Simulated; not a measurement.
One change: `COBBr` becomes `C[O][InH][Br]`.

PBE0-D4/def2-TZVP geometries, multiplicity 1. Each molecule was computed in one conformer, which needn't be the lowest.

Elements past krypton have def2 core potentials. Scalar relativity is left out up to krypton.

```
                                      property  `COBBr`
zero-point energy (PBE0-D4/def2-TZVP) / kJ/mol    148.0
           HOMO energy (B3LYP/def2-TZVPP) / eV    -7.87
           HOMO–LUMO gap (PBE/def2-TZVPP) / eV     5.41
            HOMO energy (PBE0/def2-TZVPP) / eV    -8.15
          HOMO–LUMO gap (PBE0/def2-TZVPP) / eV     7.67
         HOMO energy (ωB97M-V/def2-TZVPP) / eV   -10.39
```

(1) What does the change do to each property? (Estimate.)

Results:

(1) The program gave:
```
                                      property  `C[O][InH][Br]`  shift
zero-point energy (PBE0-D4/def2-TZVP) / kJ/mol            126.4  -21.6
           HOMO energy (B3LYP/def2-TZVPP) / eV            -7.53   0.34
           HOMO–LUMO gap (PBE/def2-TZVPP) / eV             4.00  -1.41
            HOMO energy (PBE0/def2-TZVPP) / eV            -7.75   0.40
          HOMO–LUMO gap (PBE0/def2-TZVPP) / eV             6.21  -1.46
         HOMO energy (ωB97M-V/def2-TZVPP) / eV           -10.13   0.26
```

With PBE0 the HOMO rises by 0.40 eV and the LUMO falls by 1.07 eV, so the gap narrows by about 1.47 eV. PBE moves the HOMO by 0.54 eV and ωB97M-V by 0.26 eV.

B3LYP here is the variant with VWN-RPA as its local correlation; programs differ in this.

Spin–orbit coupling is left out; it splits and shifts lone-pair levels of the heavy atoms by tenths of an eV.

Positive LUMOs are unbound, so they and the gaps depend on the basis.

Wall-clock times of runs on species here (8 atoms): PBE0-D4/def2-TZVPP single point (2 runs), 1.4 to 1.6 s each; B97M-V/def2-TZVPP single point (2 runs), 3.9 to 4.2 s each; wB97M-V/def2-TZVPP single point (2 runs), 4.8 to 5.5 s each; PBE0-D4/def2-TZVP relaxation (2 runs), 11 to 20 s each; PBE0-D4/def2-TZVP vibrational analysis (2 runs), 51 to 75 s each. They ran on 2 to 4 threads (processor not recorded). The program was a development build.
